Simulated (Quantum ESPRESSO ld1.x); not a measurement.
Species: Mn+. Configuration: [Ar] 3d5.5 4s0.5 (fractional occupations, a model configuration). Method: non-relativistic Kohn-Sham, BLYP, spin-unpolarised, spherical densities, point nucleus; computed with ld1.x of Quantum ESPRESSO 7.5.

Normalised radial functions P(r) = r R(r), r in bohr:

r	2p
0.004504	0.0090
0.006719	0.0195
0.0101	0.0424
0.01507	0.0887
0.02267	0.1829
0.03381	0.3556
0.05044	0.6491
0.07586	1.0915
0.1132	1.5927
0.1702	1.9349
0.2539	1.7984
0.3818	1.1435
0.5696	0.4366
0.8497	0.0810
1.278	0.0051
1.906	0.0001
2.867	0.0000
4.276	0.0000
6.431	0.0000
9.594	0.0000

2p: eigenvalue -633.40 eV, 0 radial nodes, <r> = 0.248 bohr, 90 % of the charge inside 0.407 bohr.

The calculation behind this needed 1.3 s of wall time on one thread (processor not recorded).
